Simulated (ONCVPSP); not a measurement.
# PBE ONCV dataset for Te (Z = 52), scalar-relativistic all-electron reference.

```json
{"Element": "tellurium (Te)", "Generator": "ONCVPSP 4.0.1", "Type": "optimised norm-conserving Vanderbilt (ONCV)", "Functional": "PBE", "Relativity": "scalar-relativistic", "Frozen core": "[Kr]", "Valence charge": "16", "Reference configuration": "4d10 5s2 5p3.75 (charge +0.25)", "Partial waves": "5s: rc 1.50 bohr, ncon 5, nbas 8, qcut 4.8 1/bohr, 3 projectors, debl 2.9 Ha; 5p: rc 1.65 bohr, ncon 4, nbas 8, qcut 4.6 1/bohr, 2 projectors, debl 1.7 Ha; 4d: rc 1.05 bohr, ncon 4, nbas 7, qcut 10.7 1/bohr, 1 projector; f scattering state at 0.4 Ha: rc 1.50 bohr, ncon 3, nbas 7, qcut 7.4 1/bohr, 2 projectors, debl 0.4 Ha", "Local potential": "polynomial inside 0.95 bohr (lpopt 5, dvloc0 1 Ha)", "Core correction": "Teter function, fcfact 4.5, rcfact 1.15"}
```

All-electron outer shells of the reference configuration (PBE, scalar-relativistic, ld1.x):

```csv
shell,level (eV),outermost node (bohr),outermost maximum (bohr)
4s,-166.51,0.38,0.70
4p,-116.53,0.38,0.74
4d,-43.77,0.36,0.81
5s,-17.08,0.91,1.80
5p,-7.79,1.00,2.17
```

Question: Does this generation succeed?

Answer: No. ONCVPSP 4.0.1 stopped with "optimize: ERROR ps0norm > uunorm, code will stop": the continuity conditions at rc already need more norm inside rc than the all-electron wave has, so norm conservation cannot be met. It happened in the s channel.

The ONCVPSP run behind this lasted 0.27 s of wall time on one thread (processor not recorded).
